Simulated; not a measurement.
Exchange energies: the exact (Fock) value of the Kohn-Sham orbitals and density-functional approximations, as 100 (|E| - |E exact|)/|E exact|, negative where the magnitude is too small. Species: Ca [Ar] 4s2; Cn [Rn] 5f14 6d10 7s2; As5+ [Ar] 3d10; Mg [Ne] 3s2; Be2+ [He]. Calculated with a radial shooting solver on a logarithmic mesh with Libxc functionals: non-relativistic Kohn-Sham, PBE, spin-polarised, spherical densities, point nucleus. Every spin shell is full or empty, so the densities are truly spherical. Functionals are evaluated on that one density, not self-consistently.

functional	Ca	Cn	As5+	Mg	Be2+
exact (hartree)	-35.1892	-595.266	-79.8670	-15.9554	-2.26464
LDA	-7.36	-3.28	-5.80	-8.53	-14.00
revPBE	-0.15	-0.29	-0.19	+0.13	-0.12
RPBE	-0.02	-0.26	-0.11	+0.31	+0.12
OPTX	+0.16	+2.25	+0.88	+0.08	-0.25
WC	-1.42	-0.56	-1.03	-1.60	-3.61
G96	+0.12	+0.45	+0.35	+0.18	-0.02
EV93	+0.90	-0.62	+0.17	+1.93	+4.35
TASK	-3.08	-1.62	-2.39	-2.91	+0.26

Run times: 5 timed runs behind this took 0.11 to 0.53 s of wall time each (median 0.22 s), on one thread (processor not recorded).
